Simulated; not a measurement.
HfCp2MeH (C₁₁H₁₄Hf). Charge 0, multiplicity 1. Geometry PBE-D4/def2-SVP, basis def2-TZVP.

```json
{"run": "A", "HOMO (eV)": "-9.11", "LUMO (eV)": "0.98"}
{"run": "B", "HOMO (eV)": "-5.70", "LUMO (eV)": "-2.04"}
{"run": "C", "HOMO (eV)": "-6.90", "LUMO (eV)": "-1.12"}
{"run": "D", "HOMO (eV)": "-5.85", "LUMO (eV)": "-2.33"}
```

In the def2 sets Hf takes a core potential; there is no spin–orbit coupling. Single mean-field runs in def2-TZVP are fitted with def2-universal-jkfit.

Q: The runs used LDA (SPW92), PBE, PBE0, ωB97X-V. Estimate which is which.

A: A ωB97X-V (range-separated); B PBE (0 % exact exchange); C PBE0 (25 % exact exchange); D LDA (SPW92) (0 % exact exchange). Exact exchange lowers occupied and raises empty levels; among semilocal functionals meta-GGAs tend to open the gap a little, and such runs are hard to tell apart. The gap grows from 3.52 eV (LDA (SPW92)) to 10.09 eV (ωB97X-V).

Run times: 4 timed runs behind this (inputs of 26 atoms) needed 2.8 to 6 s of wall time each, on one NVIDIA H100 GPU, with 2 threads of AMD EPYC 7R13. The hosts and some GPUs were shared, and the program was a development build.
